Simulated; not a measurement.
Q: Charge is removed step by step from the 1s level of the neon ion Ne+, starting from [He] 2s2 2p5. Code: a radial shooting solver on a logarithmic mesh with Libxc functionals. Model: scalar-relativistic Kohn-Sham, PBE, spin-unpolarised, spherical densities, finite nucleus; Fermi nuclear charge, rms radius 3.0055 fm. At the starting occupation the eigenvalue is -853.41 eV. Estimate the energy to remove one whole electron from this level, the eigenvalue at the end, and how far E(n) bends from a straight line.

A: Delta-SCF 906.47 eV; final eigenvalue -960.14 eV; the deviation from the straight line is -13.360 eV at 0.5 electron removed, the largest on the grid computed. Slater's transition state (half an electron removed) gives 906.37 eV. Integrating minus the eigenvalue over the occupation (Janak's theorem) gives 906.51 eV. In this scalar-relativistic scheme the density is built from large components alone, so the theorem holds only approximately. The mean slope of the eigenvalue, de/dn, is 107 eV per electron.

Timing: 5 timed runs behind this took 0.04 s of wall time each, on one thread (processor not recorded).
